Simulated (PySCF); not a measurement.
This script is equivalent to a calculation on Cm³⁺ (curium, charge +3).

```python
from pyscf import gto, scf, dft, mp, cc
import basis_set_exchange as bse
mol = gto.M(atom="Cm 0 0 0", charge=3, spin=7, symmetry="D2h",
            basis=gto.basis.parse(bse.get_basis("ANO-RCC-VTZP", elements=["Cm"], fmt="nwchem")),
            nucmod="G")
mf = dft.UKS(mol, xc="B88,P86").sfx2c1e()
mf.irrep_nelec = {'Ag': (12, 12), 'B1g': (3, 3), 'B2g': (3, 3), 'B3g': (3, 3), 'Au': (2, 1), 'B1u': (9, 7), 'B2u': (9, 7), 'B3u': (9, 7)}
mf.kernel()
```

(1) What total energy does it give?

(2) Which occupied shell lies highest, and where?

(3) What is ⟨S²⟩, and what would a pure spin state give?

Spin-orbit coupling, which splits the p, d and f shells strongly at this Z, is absent.

Results:

(1) -31235.85 hartree (calculated).

(2) 5f α, at -32.137 eV.

(3) 15.753, against 15.75.
